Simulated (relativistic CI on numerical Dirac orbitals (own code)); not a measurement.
# What each ingredient does to the levels of Es

Base calculation: Dirac-Coulomb-Breit CI, orbitals from a KLI potential per configuration, model QED, valence Slater integrals scaled by 0.85, P86 correlation energy added to each configuration.

Configurations in the expansion (outside the closed core [Rn]): 5f¹¹7s², 5f¹¹7s7p, 5f¹⁰7s²6d, 5f¹¹7s8s, 5f¹²7s, 5f¹⁰7s²7p, 5f¹²7p, 5f¹³. Double excitations out of closed p, d and f shells are left out; levels of such configurations are missing from the list, as are those of other unlisted configurations, and high levels can miss mixing partners.

The lowest level and the first level of each name with at least 55 % of one term (blank where a level has no safe partner in the second run):

| Level | Base (cm⁻¹) | Shift (cm⁻¹) |
| --- | --- | --- |
| 5f¹¹7s² ⁴I°15/2 | 0.0 | 0.0 |
| 5f¹¹7s² ⁴I°13/2 | 10829.5 | -57.4 |
| 5f¹⁰7s²6d ⁶L21/2 | 12781.8 | -1806.2 |
| 5f¹¹7s7p ⁶K19/2 | 17053.7 | -454.1 |
| 5f¹⁰7s²7p ⁶K°19/2 | 20331.5 | -1653.6 |
| 5f¹¹7s² ⁴F°7/2 | 20649.7 | +1739.3 |
| 5f¹⁰7s²7p ⁴H°13/2 | 20890.8 | -1540.9 |
| 5f¹⁰7s²6d ⁶L19/2 | 23902.9 | -1946.6 |

For a near-neutral ion this model can misplace configurations by up to about 10,000 cm⁻¹ (more where the count of f electrons changes) and terms by 10 to 25 % of their spread. Rates follow the energies as ν³ (E1, M1) or ν⁵ (E2), so they and the lifetimes can be off by large factors. The fine structure of a lone outer electron comes out too small, for d and f at times inverted, and misplaced configurations move strength between like terms. 2 of the 17 excited levels that our extract of the measured tables holds in this range could be paired (the sources list more); they are missed by 5608 cm⁻¹ on average and 5729 at most, and levels without a partner can miss by more. Some levels of the ground configuration have no partner and can miss by 10 % or more.

**Question.** One thing was changed in a second run, which moved the levels as shown. Which?
A. Breit term removed
B. Slater integrals left unscaled
C. QED terms removed
D. configuration mixing switched off
E. self-excluded LDA correlation estimate

**Answer.** B. Slater integrals left unscaled. Scaling acts on the splittings between terms and on the mixing, and leaves the fine structure of pure LS terms nearly alone; in jj coupling it moves the levels of one term differently.

LS names give the leading component of a level, which can be under half, so a name can repeat, a term be missing and a line seem to break the LS rules.

Of two timed runs behind this, the shorter took 4 s of wall time and the longer 4.1 s, on one thread of Arm Neoverse N1. The hosts were shared, so the times are rough.
